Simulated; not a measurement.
Program: an electronic-structure code.

Input file:

```yaml
crystal:
  periodic: [false, false, false]
  atoms:
    - { symbol: B, position_ang: [-1.5189, -0.1527, 0.0036] }
    - { symbol: Cl, position_ang: [-1.4174, -2.3125, 0.1922] }
    - { symbol: F, position_ang: [-1.6775, 0.2088, -1.2445] }
    - { symbol: F, position_ang: [-2.2563, 0.3772, 0.9424] }
    - { symbol: H, position_ang: [0.0398, -1.4107, 0.5659] }
    - { symbol: O, position_ang: [0.1635, -0.1495, 0.4644] }
    - { symbol: Si, position_ang: [1.4298, 0.7121, -0.1395] }
    - { symbol: H, position_ang: [2.5088, 0.2562, 0.7306] }
    - { symbol: H, position_ang: [1.6433, 0.3517, -1.5398] }
    - { symbol: H, position_ang: [1.0849, 2.1195, 0.0247] }
basis:
  gaussian: { orbitals: def2-SVP }
hamiltonian:
  xc: b3lyp
  dispersion: d4
neb:
  order_check: false
  images: 9
  f_tol: 0.05
  max_iterations: 8
  final_atoms:
    - { symbol: B, position_ang: [-1.5189, -0.1527, 0.0036] }
    - { symbol: Cl, position_ang: [-1.4174, -2.3125, 0.1922] }
    - { symbol: F, position_ang: [-1.6775, 0.2088, -1.2445] }
    - { symbol: F, position_ang: [-2.2563, 0.3772, 0.9424] }
    - { symbol: H, position_ang: [0.0398, -1.4107, 0.5659] }
    - { symbol: O, position_ang: [0.1635, -0.1495, 0.4644] }
    - { symbol: Si, position_ang: [1.4298, 0.7121, -0.1395] }
    - { symbol: H, position_ang: [2.5088, 0.2562, 0.7306] }
    - { symbol: H, position_ang: [1.6433, 0.3517, -1.5398] }
    - { symbol: H, position_ang: [1.0849, 2.1195, 0.0247] }
  initial_path: idpp
  optimiser: quickmin
```

Launched with:

```bash
$ dft run input.yaml --threads 2 --pin off --max-ram 3072MiB --backend cpu --events-out ev --progress --plain --runs-dir out
```

**Question.** What does the program answer?

**Answer.** The program refused the input.

```
Error: YAML parse error: error: line 36 column 14: unknown variant `quickmin`, expected one of quadratic_models, fire, lbfgs
  --> <input>:36:14
   |
34 |     - { symbol: H, position_ang: [1.0849, 2.1195, 0.0247] }
35 |   initial_path: idpp
36 |   optimiser: quickmin
   |              ^ unknown variant `quickmin`, expected one of quadratic_models, fire, lbfgs
```

The B3LYP-D4/def2-SVP path search behind this (10 atoms in its input) lasted 0.05 s of wall time on 2 threads of Intel Xeon at 2.5 GHz (Skylake/Cascade Lake). The host was shared, so the time is rough. The program was a development build.
